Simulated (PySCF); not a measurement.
From one molecule to another.

First species: In(NH3)F3.
SMILES: `[NH3]->[In]([F])([F])[F]`

Second species: Al(py)F3, C5H5AlF3N.
Z-matrix (Å and degrees, PBE0-D3(BJ)/def2-SVP geometry), rows numbered from 1:
```
Al
N   1  1.9806
C   2  1.3396  1  119.96
C   3  1.3879  2  121.42  1   179.13
C   4  1.3936  3  118.66  2     0.69
C   5  1.3934  4  119.36  3     0.42
C   2  1.3398  1  119.59  3  -179.08
H   3  1.0930  2  115.67  1    -1.64
H   4  1.0909  3  119.89  2  -179.75
H   5  1.0927  4  120.32  3   179.99
H   6  1.0909  5  121.47  4   179.14
H   7  1.0929  2  115.58  1     1.62
F   1  1.6746  2   99.21  3    29.49
F   1  1.6679  2  106.44  3   -89.47
F   1  1.6750  2   98.72  3   151.55
```

Levels: B3LYP/def2-SVPD for HOMO energy, LUMO energy, HOMO–LUMO gap and static isotropic polarisability; TDDFT B3LYP/def2-SVPD for lowest singlet excitation; TDA B3LYP/def2-SVPD for lowest triplet excitation (Tamm–Dancoff). Geometries: PBE0-D3(BJ)/def2-SVP. Each species is one conformer at its optimised geometry, gas phase (atoms past krypton carry core potentials, spin–orbit coupling is left out). Electronic properties by PySCF.

```tsv
property	column X	column Y
HOMO energy	-8.86 eV	-9.93 eV
LUMO energy	-2.75 eV	-2.40 eV
HOMO–LUMO gap	6.11 eV	7.53 eV
lowest singlet excitation	5.46 eV	6.34 eV
lowest triplet excitation (Tamm–Dancoff)	4.28 eV	5.86 eV
static isotropic polarisability	81.3 au	42.6 au
```

(1) Which column belongs to which species?

(2) How does each property change from the first species to the second?

Answers

(1) Column X is the second species and column Y the first. The first has 8 atoms and 86 electrons, the second 15 and 82.

(2) HOMO energy +1.07 eV; LUMO energy -0.35 eV; HOMO–LUMO gap -1.42 eV; lowest singlet excitation -0.88 eV; lowest triplet excitation (Tamm–Dancoff) -1.58 eV; static isotropic polarisability +38.7 au.

On the first: The polarisability is 6.32 Å³ as a volume (1 au = 0.148185 Å³). The principal polarisabilities are 42.2, 42.4 and 43.4 au; their mean is the isotropic value. Atoms past krypton carry effective core potentials; spin–orbit coupling is left out.

On the second: The polarisability is 12.04 Å³ as a volume (1 au = 0.148185 Å³), or 0.99 au for each of the 82 electrons. S1 lies 0.65 eV below the HOMO–LUMO gap; its leading configuration is HOMO→LUMO, weight 0.81.

Cost: of two timed runs behind this (TDDFT B3LYP/def2-SVPD; inputs of 8 to 15 atoms), the shorter took 11 s of wall time and the longer 82 s, on one thread of Arm Neoverse V1 (where recorded). Some hosts were shared, so the times are rough.
